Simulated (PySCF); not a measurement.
Screening by computed properties: pick the candidate that meets the target.

All species are isolated and taken at one optimised geometry, non-relativistic unless stated; the electronic structure was computed with PySCF and density fitting.

The conformers computed, where there is a choice (atom-mapped SMILES and torsion angles):
- `[CH3:1][CH2:2][C:3]([F:4])([F:5])[C:6](=[O:7])[Cl:8]`: C1–C2–C3–F4 -66°, C2–C3–C6–O7 -106°
- `[N:1]#[C:2][C:3]1=[N:4][Si@@H:5]([O:6][SiH3:7])[CH2:8]1`: N4–Si5–O6–Si7 15°
- `[CH3:1][S:2][Si@@H:3]([CH3:4])[O:5][SiH3:6]`: C1–S2–Si3–C4 -164°, S2–Si3–O5–Si6 -47°
- `[CH3:1][CH2:2][Si@@H:3]([OH:4])[S:5][SiH3:6]`: C1–C2–Si3–O4 58°, C2–Si3–S5–Si6 51°, H–O4–Si3–C2 147°
- `[CH2:1]=[C:2]([F:3])/[CH:4]=[CH:5]\[C:6](=[O:7])[OH:8]`: C1–C2–C4–C5 169°, C4–C5–C6–O7 123°, H–O8–C6–C5 178°

(1) Wanted: HOMO energy between -8 eV and -7 eV (PBE0/def2-SVPD) and dipole moment above 1 D (PBE0/def2-SVPD), at GFN2-xTB geometries. Which candidate meets both?
A. `N#CC1=N[Si@@H](O[SiH3])C1`
B. `CS[Si@@H](C)O[SiH3]`
C. `CCC(F)(F)C(=O)Cl`
D. `CC[Si@@H](O)S[SiH3]`

(2) Wanted: lowest triplet excitation (Tamm–Dancoff) below 5.3 eV (TDA PBE0/def2-SVPD) and static isotropic polarisability below 80 au (PBE0/def2-SVPD), at GFN2-xTB geometries. Which candidate meets both?
A. `CC[Si@@H](O)S[SiH3]`
B. `N#CC1=N[Si@@H](O[SiH3])C1`
C. `CCC(F)(F)C(=O)Cl`
D. `CS[Si@@H](C)O[SiH3]`

(3) Wanted: HOMO–LUMO gap between 5.5 eV and 7 eV (PBE0/def2-SVPD) and electronic spatial extent ⟨r²⟩ about the centre of nuclear charge above 1000 bohr² (PBE0/def2-SVPD), at GFN2-xTB geometries. Which candidate meets both?
A. `ClC(=O)C(F)(CC)F`
B. `N#CC1=N[Si@@H](O[SiH3])C1`
C. `C=C(F)/C=C\C(=O)O`
D. `CS[Si@@H](C)O[SiH3]`

Answers

(1) A. Computed values:
| species | HOMO energy | dipole moment |
| --- | --- | --- |
| CCC(F)(F)C(=O)Cl | -9.06 eV | 2.84 D |
| N#CC1=N[Si@@H](O[SiH3])C1 | -7.73 eV | 4.54 D |
| CC[Si@@H](O)S[SiH3] | -7.17 eV | 0.85 D |
| CS[Si@@H](C)O[SiH3] | -6.77 eV | 1.21 D |

(2) C. Computed values:
```
                  species  lowest triplet excitation (Tamm–Dancoff)  static isotropic polarisability
N#CC1=N[Si@@H](O[SiH3])C1                                   2.92 eV                          95.0 au
         CCC(F)(F)C(=O)Cl                                   4.29 eV                          66.1 au
      CS[Si@@H](C)O[SiH3]                                   5.15 eV                          99.6 au
      CC[Si@@H](O)S[SiH3]                                   5.46 eV                         102.3 au
```

(3) D. Computed values:
| species | HOMO–LUMO gap | electronic spatial extent ⟨r²⟩ about the centre of nuclear charge |
| --- | --- | --- |
| N#CC1=N[Si@@H](O[SiH3])C1 | 5.41 eV | 1718 bohr² |
| C=C(F)/C=C\C(=O)O | 5.53 eV | 961 bohr² |
| CS[Si@@H](C)O[SiH3] | 6.72 eV | 1327 bohr² |
| ClC(=O)C(F)(CC)F | 7.07 eV | 1055 bohr² |

Run times: 5 timed runs behind this (TDDFT PBE0/def2-SVPD; inputs of 13 to 16 atoms) took 25 to 86 s of wall time each (median 63 s), on one thread of various Arm Neoverse and Intel Xeon processors (where recorded). Some hosts were shared with other jobs, which can slow a run.
